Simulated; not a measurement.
Species: the cobalt ion Co2+. Configuration: [Ar] 3d7. Method: scalar-relativistic Kohn-Sham, BLYP, spin-unpolarised, spherical densities, point nucleus; computed with a radial shooting solver on a logarithmic mesh with Libxc functionals.

Normalised radial functions P(r) = r R(r), r in bohr:

```
   r/bohr * 1s (the largest magnitude, 3.76, reaches the edge; | marks zero)
 0.006289 |                     *
 0.008254 |                           *
  0.01083 |                                 *
  0.01422 |                                       *
  0.01867 |                                             *
   0.0245 |                                                   *
  0.03216 |                                                      *
  0.04221 |                                                      *
  0.05497 |                                                  *
  0.07215 |                                         *
   0.0947 |                             *
   0.1243 |                 *
   0.1632 |        *
   0.2142 |  *
   0.2811 |*
    0.369 *
   0.4805 *
   0.6306 *
   0.8278 *
    1.087 *
    1.426 *
    1.872 *
    2.457 *
    3.225 *
      4.2 *
    5.512 *
    7.235 *
    9.497 *
```

1s: eigenvalue -7614.9 eV, 0 radial nodes, <r> = 0.0562 bohr, 90 % of the charge inside 0.100 bohr.

Cost: the calculation behind this took 0.1 s of wall time on one thread (processor not recorded).
